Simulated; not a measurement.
Reactions of C$_{3}$H$_{4}$, SMILES `C#CC`.

Calculated with an electronic-structure code (gas phase, PBE0-D4/def2-TZVP geometries, no zero-point term in ΔE). CBS: MP2 limit from def2 TZ/QZ plus the TZ coupled-cluster correction, frozen cores. This one scheme is used for every species. DFT in def2-TZVPP. def2 core potentials past Kr. For Sn outer-core shells are correlated without core-valence functions, which leaves a few kJ/mol of doubt a bond. Each species was taken in one conformer, which may not be the lowest.

```json
{"reaction": "`C#CC` + `C[O][SnH2][NH2]` → `C[NH][SnH2][O]C` + acetylene", "PBE0-D4 (kcal/mol)": "17.4", "B2PLYP (kcal/mol)": "16.8", "CCSD(T)/CBS(def2) (kcal/mol)": "15.4"}
{"reaction": "`C#CC` + `[SiH3]S` → `C#CS[SiH3]` + CH₄", "PBE0-D4 (kcal/mol)": "2.3", "B2PLYP (kcal/mol)": "2.4", "CCSD(T)/CBS(def2) (kcal/mol)": "2.9"}
{"reaction": "`C#CC` + `C[SiH2]C` → `C#CC[SiH2]C` + CH₄", "PBE0-D4 (kcal/mol)": "-1.5", "B2PLYP (kcal/mol)": "-1.0", "CCSD(T)/CBS(def2) (kcal/mol)": "-1.5"}
{"reaction": "`C#CC` + `CNC=O` → `CNC(C)=O` + acetylene", "PBE0-D4 (kcal/mol)": "1.4", "B2PLYP (kcal/mol)": "1.1", "CCSD(T)/CBS(def2) (kcal/mol)": "-0.5"}
```

Largest T1 diagnostic: 0.015, for `CNC=O`.

Wall-clock times of runs on species here: PBE0-D4/def2-TZVP vibrational analysis (8 runs), 1.7 s to 2.4 min each. They ran on 2 to 4 threads of Arm Neoverse V1 or Arm Neoverse V2 (where recorded). Some shared hosts; development build.
